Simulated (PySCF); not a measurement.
# SiAt: one state, many levels of theory

State: ²Π (doublet), unpaired electrons π ↑. Set-up: Si def2-SVPD, At def2-SVPD with ECP60; scalar-relativistic core potentials (PySCF 2.14). De refers to Si + At in their high-spin ground configurations, without counterpoise correction. The functionals are run spin-unrestricted. A positive dipole means Si(−)At(+).

```
      Level  Re (Å)  ωe (cm⁻¹)  De (eV)  μ (D)  CPU s a point (SCF and correlation, without the integrals)
        UHF   2.595        314     1.64  -1.28                                                        0.22
    UHF-MP2   2.577        321     2.62    n/a                                                        0.32
UHF-SCS-MP2   2.586        316     2.51    n/a                                                         n/a
   UHF-CCSD   2.587        316     2.45    n/a                                                         n/a
UHF-CCSD(T)   2.590        314     2.57    n/a                                                         4.6
        LDA   2.545        332     3.75  -0.21                                                        0.27
        PBE   2.578        318     3.21  -0.25                                                        0.34
       PW91   2.578        318     3.23  -0.28                                                        0.26
     r²SCAN   2.566        325     3.02  -0.25                                                        0.47
       PBE0   2.557        329     3.01  -0.42                                                        0.63
    r²SCAN0   2.553        332     2.89  -0.45                                                        0.54
  CAM-B3LYP   2.562        325     2.78  -0.73                                                        0.72
```

The bond length runs from 2.545 Å (LDA) to 2.595 Å (UHF). De spans 1.64 eV (UHF, mean field) to 3.75 eV (LDA, local density). Correlation at CCSD(T) changes the Hartree–Fock bond energy by +0.93 eV; the triples alone change it by +0.12 eV.

Correlated steps freeze 9 core orbitals. Correlated levels converge slowly with the basis: in double zeta they bind strong bonds too weakly, by up to about 1 eV, and carry superposition errors of some tenths. These are scalar-relativistic numbers at best; spin–orbit coupling would shift them, the dissociation energy most. The state was picked by a PBE0 search and need not be the measured ground state.

The whole job (state search and all levels along the bond) took about 1.5 min on 1 thread of AMD EPYC 9R45 96-Core (shared host), peak memory 0.75 GiB.
